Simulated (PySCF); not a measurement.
Compound: C₃H₃F₂GaO.
Structure used (GFN2-xTB), in Å, numbered top down from 1:
```
atom  x, y, z in Å
F1    -2.2756    0.0119    0.4272
C2    -0.9627    0.1421    0.2036
C3    -0.3089    1.2884    0.2848
Ga4    1.5564    0.6929   -0.1683
F5     3.1911    1.2592   -0.3674
O6     1.0741   -1.0397   -0.3882
C7    -0.2928   -1.1677   -0.1574
H8    -0.7150    2.2514    0.5327
H9    -0.7886   -1.5606   -1.0557
H10   -0.4690   -1.8733    0.6662
```

The closed-shell ground state was solved at several levels (PySCF, density fitting, gas phase). The calculation is non-relativistic and has no spin–orbit coupling, an omission that weighs most on gallium.

```json
{"level": "B3LYP/pcJ-1 (pcSseg-1 on Ga)", "basis functions": "233", "HOMO (eV)": "-7.95", "LUMO (eV)": "-1.48", "gap (eV)": "6.47", "dipole (D)": "1.58"}
{"level": "PBE0/pcSseg-1", "basis functions": "158", "HOMO (eV)": "-8.19", "LUMO (eV)": "-1.17", "gap (eV)": "7.02", "dipole (D)": "1.53"}
```

Estimate the row for CAM-B3LYP/def2-SVPD, a basis of 191 functions; the other rows only guide the guess.

HOMO -9.63 eV, LUMO -0.52 eV, gap 9.11 eV, dipole 1.61 D.

Over all these levels, which gives the widest orbital gap and which the narrowest?

CAM-B3LYP/def2-SVPD (range-separated hybrid) has the widest, 9.11 eV, and B3LYP/pcJ-1 (pcSseg-1 on Ga) (global hybrid, 20 % exact exchange) the narrowest, 6.47 eV. Functional and basis both differ between the two, so the spread mixes both effects.

How far do the dipole and the HOMO energy spread over the levels?

The dipole runs from 1.53 to 1.61 D (mean 1.57 D) and the HOMO from -9.63 to -7.95 eV.

Time and hardware: 3 timed runs behind this (inputs of 10 atoms) needed 51 s to 1.7 min of wall time each, on one thread of Intel Xeon at 2.5 GHz. For example: PBE0/pcSseg-1 NMR shielding, 51 s; TDDFT CAM-B3LYP/def2-SVPD, 86 s. The times give a sense of scale, and aren't a controlled comparison. The hosts were shared, so the times are rough.
